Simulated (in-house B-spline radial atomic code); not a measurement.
The francium ion Fr¹⁰⁺: [Xe] 4f14 5d9

All numbers are computed (Dirac-Kohn-Sham OLYP, spherical fractional occupations; Fermi nucleus of rms radius 5.6951 fm) with a radial B-spline atomic code at the basis-set limit, not measured.

Screening seen three ways: the hydrogenic charge with the same mean radius, Z_r = [3n² - l(l+1)]/(2<r>), the one with the same energy, Z_e = n√(-2ε), and Slater's rules. Values are occupation-weighted means over j. An effective charge above Z reflects the relativistic contraction of the inner shells.

```json
{"shell": "1s", "electrons": "2", "ε (eV)": "-101240", "<r> (bohr)": "0.01481", "Z_r": "101.30", "Z_e": "86.26", "Slater": "86.70"}
{"shell": "2s", "electrons": "2", "ε (eV)": "-18632", "<r> (bohr)": "0.06149", "Z_r": "97.58", "Z_e": "74.01", "Slater": "82.85"}
{"shell": "2p", "electrons": "6", "ε (eV)": "-16013", "<r> (bohr)": "0.05648", "Z_r": "88.53", "Z_e": "68.61", "Slater": "82.85"}
{"shell": "3s", "electrons": "2", "ε (eV)": "-4706.1", "<r> (bohr)": "0.1599", "Z_r": "84.45", "Z_e": "55.79", "Slater": "75.75"}
{"shell": "3p", "electrons": "6", "ε (eV)": "-3954.5", "<r> (bohr)": "0.1621", "Z_r": "77.11", "Z_e": "51.15", "Slater": "75.75"}
{"shell": "3d", "electrons": "10", "ε (eV)": "-3144.4", "<r> (bohr)": "0.1483", "Z_r": "70.79", "Z_e": "45.61", "Slater": "65.85"}
{"shell": "4s", "electrons": "2", "ε (eV)": "-1247.7", "<r> (bohr)": "0.3498", "Z_r": "68.60", "Z_e": "38.31", "Slater": "59.25"}
{"shell": "4p", "electrons": "6", "ε (eV)": "-997.77", "<r> (bohr)": "0.3728", "Z_r": "61.70", "Z_e": "34.25", "Slater": "59.25"}
{"shell": "4d", "electrons": "10", "ε (eV)": "-698.87", "<r> (bohr)": "0.3908", "Z_r": "53.73", "Z_e": "28.67", "Slater": "47.85"}
{"shell": "4f", "electrons": "14", "ε (eV)": "-388.27", "<r> (bohr)": "0.3959", "Z_r": "45.47", "Z_e": "21.37", "Slater": "36.45"}
{"shell": "5s", "electrons": "2", "ε (eV)": "-361.72", "<r> (bohr)": "0.7443", "Z_r": "50.39", "Z_e": "25.78", "Slater": "29.35"}
{"shell": "5p", "electrons": "6", "ε (eV)": "-285.54", "<r> (bohr)": "0.8294", "Z_r": "44.01", "Z_e": "22.91", "Slater": "29.35"}
{"shell": "5d", "electrons": "9", "ε (eV)": "-193.59", "<r> (bohr)": "0.9786", "Z_r": "35.25", "Z_e": "18.86", "Slater": "16.20"}
```

The least bound orbital is 5d5/2 at -191.3 eV, and it is also the most diffuse (<r> = 0.9886 bohr).

Spin-orbit splittings of the orbital energies (j = l + 1/2 above j = l - 1/2 when positive): 2p 2908 eV, 3p 660.2 eV, 3d 137.8 eV, 4p 167.4 eV, 4d 31.23 eV, 4f 7.694 eV, 5p 37.1 eV, 5d 5.604 eV.

For the 1s electron the small component carries 11.2 % of the norm, the zero-frequency Breit interaction raises the level by 420.7 eV, self-energy by 280.3 eV, and vacuum polarisation lowers it by 64.58 eV.

Cost: the calculation behind this took 2 s of wall time on one thread (processor not recorded).
